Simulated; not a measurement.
All-electron atom: Cf41+ in [Kr] 4d10 4f11. Method: Dirac Kohn-Sham, LB94 model potential, spin-unpolarised, spherical densities, finite nucleus; open shells fill j = l - 1/2 first; Fermi nuclear charge, rms radius 5.84 fm (estimated from 0.836 A^(1/3) + 0.57 fm); computed with a radial shooting solver on a logarithmic mesh with Libxc functionals.

Normalised radial functions P(r) = r R(r) (large component), r in bohr:

| r | 4s1/2 | 4p3/2 | 4d3/2 |
|---|---|---|---|
| 0.001624 | 0.4731 | 0.0195 | 0.0007 |
| 0.002097 | 0.5309 | 0.0307 | 0.0012 |
| 0.002709 | 0.5829 | 0.0479 | 0.0021 |
| 0.0035 | 0.6211 | 0.0743 | 0.0038 |
| 0.004521 | 0.6337 | 0.1137 | 0.0068 |
| 0.005839 | 0.6054 | 0.1714 | 0.0122 |
| 0.007543 | 0.5181 | 0.2530 | 0.0221 |
| 0.009744 | 0.3540 | 0.3636 | 0.0399 |
| 0.01259 | 0.1036 | 0.5036 | 0.0715 |
| 0.01626 | -0.2225 | 0.6637 | 0.1262 |
| 0.021 | -0.5770 | 0.8159 | 0.2172 |
| 0.02713 | -0.8614 | 0.9047 | 0.3603 |
| 0.03477 | -0.9342 | 0.8520 | 0.5604 |
| 0.04491 | -0.6618 | 0.5683 | 0.8240 |
| 0.05801 | -0.0045 | 0.0188 | 1.0963 |
| 0.07494 | 0.8266 | -0.6814 | 1.2595 |
| 0.0968 | 1.3445 | -1.2092 | 1.1360 |
| 0.125 | 1.0280 | -1.1347 | 0.5708 |
| 0.1615 | -0.1860 | -0.2511 | -0.4041 |
| 0.2086 | -1.6012 | 1.0699 | -1.4417 |
| 0.2695 | -2.2402 | 1.9977 | -2.0186 |
| 0.3482 | -1.8038 | 1.9641 | -1.8479 |
| 0.4497 | -0.9078 | 1.2161 | -1.1581 |
| 0.5809 | -0.2730 | 0.4648 | -0.4742 |
| 0.7504 | -0.0440 | 0.0999 | -0.1149 |
| 0.9694 | -0.0032 | 0.0105 | -0.0143 |
| 1.252 | -0.0001 | 0.0004 | -0.0008 |
| 1.617 | 0.0000 | 0.0000 | 0.0000 |

4s1/2: eigenvalue -3217.8 eV, 3 radial nodes at r = 0.0137, 0.0581, 0.156 bohr, <r> = 0.283 bohr, 90 % of the charge inside 0.405 bohr. 4p3/2: eigenvalue -2687.2 eV, 2 radial nodes at r = 0.0584, 0.170 bohr, <r> = 0.314 bohr, 90 % of the charge inside 0.451 bohr. 4d3/2: eigenvalue -2404.5 eV, 1 radial node at r = 0.147 bohr, <r> = 0.305 bohr, 90 % of the charge inside 0.449 bohr.

Cost: the calculation behind this took 0.16 s on one thread (processor not recorded).
